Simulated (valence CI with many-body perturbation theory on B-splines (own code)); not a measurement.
## E1 transitions of Cn XXX

Method: relativistic CI+MBPT: five valence electrons over a frozen Dirac-Fock core [Xe] 4f14 5d10, a basis of 7 s, 7 p, 7 d, 7 f, 4 g, 2 h functions for each j, with the one-electron correlation potential Σ1, the two-electron term Σ2, the three-electron term Σ3, Breit, model QED; selected CI, second order for the rest, scaled by the run's own slope (own B-spline code, finite nucleus).

No measured spectrum was set against this ion. As an estimate, large intervals hold to a few tenths of a per cent, small ones and those within an open d or f shell to about a per cent. Among the levels kept, up to 890 cm⁻¹ of a level comes from second order outside the variational space, and about a tenth of that is noise between levels of different J, which matters for small intervals. The start configuration was taken from a lighter ion of the sequence.

Lines 51 to 100 of 523 in falling wavelength, among levels below 215520 cm⁻¹, chosen from the strongest by gf and those to the six lowest levels. Wavelengths and rates use the calculated energies. Electric multipoles are in the length gauge, E1 and E2 with the static RPA response of the core. Weak lines are less certain than strong ones. Lines between different terms over intervals too small for the method are left out, as are lines whose strength nearly cancels. Where a level lies close to another of its J and parity, the split of strength between their lines is uncertain. The highest levels of a list are the least certain.

Levels are named by their leading jj configuration (3d3/2^4 stands for four electrons in 3d with j = 3/2), which in mixed levels can hold well under half, so a name can repeat and another be missing. Letters in brackets count levels of one name in rising energy.

| λ vac (nm) | Upper | Lower | A (s⁻¹) | S (a.u.) with core polarisation | S without |
| --- | --- | --- | --- | --- | --- |
| 289.4 | (5f5/2^2 5f7/2^2 6s) J=13/2 [g] | (5f5/2^3 5f7/2^2) J=13/2 [e] | 1.30e+03 | 2.17e-04 | 3.21e-04 |
| 288.8 | (5f5/2^2 5f7/2 6s^2) J=7/2 [b] | (5f5/2^3 5f7/2 6s) J=7/2 [d] | 1.76e+03 | 1.67e-04 | 2.48e-04 |
| 287.3 | (5f5/2^2 5f7/2^2 6s) J=5/2 [g] | (5f5/2^3 5f7/2^2) J=7/2 [e] | 2.24e+03 | 1.58e-04 | 2.31e-04 |
| 284.0 | (5f5/2^3 5f7/2 6s) J=5/2 [e] | (5f5/2^4 5f7/2) J=3/2 [b] | 5.10e+03 | 3.46e-04 | 5.04e-04 |
| 281.8 | (5f5/2^3 5f7/2^2) J=13/2 [e] | (5f5/2^2 5f7/2^2 6s) J=11/2 [a] | 8.67e+02 | 1.34e-04 | 1.97e-04 |
| 279.3 | (5f5/2^3 5f7/2^2) J=13/2 [f] | (5f5/2^2 5f7/2^2 6s) J=13/2 [c] | 9.11e+02 | 1.37e-04 | 2.00e-04 |
| 278.3 | (5f5/2^2 5f7/2^2 6s) J=19/2 [a] | (5f5/2^3 5f7/2^2) J=17/2 [a] | 1.37e+03 | 2.91e-04 | 4.25e-04 |
| 277.0 | (5f5/2^2 5f7/2^2 6s) J=11/2 [g] | (5f5/2^3 5f7/2^2) J=11/2 [d] | 1.39e+03 | 1.75e-04 | 2.56e-04 |
| 275.1 | (5f5/2^2 5f7/2^2 6s) J=13/2 [e] | (5f5/2^3 5f7/2^2) J=11/2 [c] | 1.50e+03 | 2.16e-04 | 3.14e-04 |
| 272.8 | (5f5/2^2 5f7/2^3) J=17/2 [a] | (5f5/2^2 5f7/2^2 6s) J=15/2 [b] | 2.20e+03 | 3.97e-04 | 5.79e-04 |
| 270.6 | (5f5/2^2 5f7/2^2 6s) J=13/2 [d] | (5f5/2^3 5f7/2^2) J=11/2 [b] | 1.57e+03 | 2.15e-04 | 3.08e-04 |
| 268.5 | (5f5/2^2 5f7/2^2 6s) J=3/2 [e] | (5f5/2^3 5f7/2^2) J=5/2 [e] | 6.17e+03 | 2.36e-04 | 3.45e-04 |
| 268.4 | (5f5/2^2 5f7/2^3) J=17/2 [b] | (5f5/2^2 5f7/2^2 6s) J=15/2 [c] | 8.55e+02 | 1.47e-04 | 2.19e-04 |
| 264.0 | (5f5/2^3 5f7/2^2) J=15/2 [b] | (5f5/2^3 5f7/2 6s) J=13/2 [b] | 8.13e+02 | 1.18e-04 | 1.73e-04 |
| 262.8 | (5f5/2^4 6s) J=3/2 | (5f5/2^5) J=5/2 | 7.93e+03 | 2.84e-04 | 4.21e-04 |
| 262.3 | (5f5/2^3 5f7/2 6s) J=5/2 [a] | (5f5/2^4 5f7/2) J=7/2 [a] | 2.64e+03 | 1.41e-04 | 2.06e-04 |
| 261.9 | (5f5/2^2 5f7/2^2 6s) J=17/2 [d] | (5f5/2^2 5f7/2 6s^2) J=15/2 | 3.48e+03 | 5.55e-04 | 8.10e-04 |
| 259.8 | (5f5/2^3 5f7/2 6s) J=1/2 [b] | (5f5/2^4 5f7/2) J=3/2 [b] | 1.41e+04 | 2.45e-04 | 3.59e-04 |
| 257.7 | (5f5/2^3 5f7/2 6s) J=11/2 [d] | (5f5/2^4 5f7/2) J=11/2 [b] | 3.31e+03 | 3.35e-04 | 4.85e-04 |
| 255.6 | (5f5/2^2 5f7/2^3) J=15/2 [b] | (5f5/2^2 5f7/2^2 6s) J=13/2 [b] | 3.14e+03 | 4.14e-04 | 6.04e-04 |
| 253.4 | (5f5/2^3 5f7/2^2) J=17/2 [c] | (5f5/2^2 5f7/2^2 6s) J=17/2 [a] | 1.71e+03 | 2.47e-04 | 3.64e-04 |
| 251.5 | (5f5/2^2 5f7/2^2 6s) J=9/2 [i] | (5f5/2^3 5f7/2^2) J=11/2 [e] | 6.76e+03 | 5.31e-04 | 7.82e-04 |
| 251.0 | (5f5/2^3 5f7/2 6s) J=7/2 [d] | (5f5/2^4 5f7/2) J=9/2 [b] | 7.20e+03 | 4.50e-04 | 6.56e-04 |
| 248.1 | (5f5/2^3 5f7/2^2) J=7/2 [g] | (5f5/2^3 5f7/2 6s) J=5/2 [f] | 1.95e+03 | 1.17e-04 | 1.71e-04 |
| 248.1 | (5f5/2 5f7/2^3 6s) J=15/2 | (5f5/2^3 5f7/2^2) J=13/2 [d] | 1.31e+03 | 1.57e-04 | 2.32e-04 |
| 247.5 | (5f5/2^3 6s^2) J=9/2 | (5f5/2^4 6s) J=9/2 | 4.21e+02 | 3.15e-05 | 4.67e-05 |
| 246.9 | (5f5/2^3 5f7/2 6s) J=3/2 [b] | (5f5/2^4 5f7/2) J=1/2 | 5.35e+03 | 1.59e-04 | 2.34e-04 |
| 243.4 | (5f5/2^3 5f7/2 6s) J=11/2 [c] | (5f5/2^4 5f7/2) J=9/2 [a] | 4.15e+03 | 3.55e-04 | 5.18e-04 |
| 243.0 | (5f5/2^3 5f7/2 6s) J=13/2 [c] | (5f5/2^4 5f7/2) J=11/2 [b] | 3.52e+03 | 3.48e-04 | 5.03e-04 |
| 242.6 | (5f5/2^2 5f7/2^2 6s) J=21/2 | (5f5/2^3 5f7/2^2) J=21/2 | 6.94e+03 | 1.08e-03 | 1.58e-03 |
| 241.2 | (5f5/2^3 5f7/2^2) J=17/2 [b] | (5f5/2^3 5f7/2 6s) J=15/2 [b] | 2.34e+03 | 2.92e-04 | 4.26e-04 |
| 237.8 | (5f5/2^2 5f7/2^2 6s) J=13/2 [f] | (5f5/2^3 5f7/2^2) J=11/2 [c] | 3.84e+03 | 3.57e-04 | 5.20e-04 |
| 237.4 | (5f5/2^2 5f7/2^2 6s) J=11/2 [f] | (5f5/2^3 5f7/2^2) J=11/2 [c] | 2.24e+03 | 1.77e-04 | 2.58e-04 |
| 236.8 | (5f5/2^2 5f7/2^2 6s) J=11/2 [b] | (5f5/2^3 5f7/2^2) J=9/2 [a] | 2.13e+03 | 1.67e-04 | 2.43e-04 |
| 235.7 | (5f5/2^3 5f7/2 6s) J=7/2 [e] | (5f5/2^4 5f7/2) J=5/2 [b] | 3.36e+03 | 1.74e-04 | 2.57e-04 |
| 235.7 | (5f5/2^3 5f7/2 6s) J=9/2 [b] | (5f5/2^4 5f7/2) J=7/2 [a] | 5.21e+02 | 3.36e-05 | 4.92e-05 |
| 233.6 | (5f5/2^2 5f7/2^3) J=9/2 [b] | (5f5/2^3 5f7/2 6s) J=9/2 [f] | 2.69e+03 | 1.69e-04 | 2.49e-04 |
| 233.4 | (5f5/2^2 5f7/2^3) J=17/2 [b] | (5f5/2^2 5f7/2^2 6s) J=17/2 [b] | 1.15e+03 | 1.30e-04 | 1.96e-04 |
| 233.2 | (5f5/2^4 6s) J=5/2 | (5f5/2^5) J=5/2 | 6.24e+03 | 2.34e-04 | 3.40e-04 |
| 232.7 | (5f5/2^2 5f7/2^2 6s) J=21/2 | (5f5/2^3 5f7/2^2) J=19/2 | 4.24e+03 | 5.80e-04 | 8.44e-04 |
| 231.8 | (5f5/2^2 5f7/2 6s^2) J=9/2 [b] | (5f5/2^3 5f7/2 6s) J=11/2 [d] | 1.93e+03 | 1.18e-04 | 1.75e-04 |
| 231.4 | (5f5/2^2 5f7/2^2 6s) J=7/2 [g] | (5f5/2^2 5f7/2 6s^2) J=5/2 [a] | 3.83e+03 | 1.87e-04 | 2.69e-04 |
| 229.6 | (5f5/2^4 5f7/2) J=7/2 [c] | (5f5/2^3 5f7/2 6s) J=5/2 [b] | 2.72e+03 | 1.30e-04 | 1.85e-04 |
| 228.9 | (5f5/2^3 5f7/2^2) J=7/2 [d] | (5f5/2^3 5f7/2 6s) J=9/2 [d] | 2.72e+03 | 1.29e-04 | 1.92e-04 |
| 228.7 | (5f5/2^2 5f7/2^2 6s) J=3/2 [d] | (5f5/2^3 5f7/2^2) J=5/2 [b] | 1.17e+04 | 2.75e-04 | 4.04e-04 |
| 227.6 | (5f5/2^2 5f7/2^2 6s) J=7/2 [g] | (5f5/2^2 5f7/2 6s^2) J=7/2 [a] | 2.16e+03 | 1.01e-04 | 1.48e-04 |
| 227.4 | (5f5/2^3 5f7/2 6s) J=7/2 [b] | (5f5/2^4 5f7/2) J=7/2 [a] | 3.42e+03 | 1.59e-04 | 2.31e-04 |
| 227.2 | (5f5/2^2 5f7/2^2 6s) J=13/2 [c] | (5f5/2^2 5f7/2 6s^2) J=11/2 [a] | 1.26e+03 | 1.02e-04 | 1.52e-04 |
| 225.4 | (5f5/2^2 5f7/2^2 6s) J=15/2 [c] | (5f5/2^3 5f7/2^2) J=17/2 [a] | 2.62e+03 | 2.37e-04 | 3.48e-04 |
| 225.4 | (5f5/2^2 5f7/2^2 6s) J=9/2 [b] | (5f5/2^3 5f7/2^2) J=9/2 [a] | 2.85e+03 | 1.61e-04 | 2.39e-04 |

The run behind this took 22 min of wall time on one thread of Intel Xeon at 2.3 GHz. The host was shared with other jobs, which can slow a run.
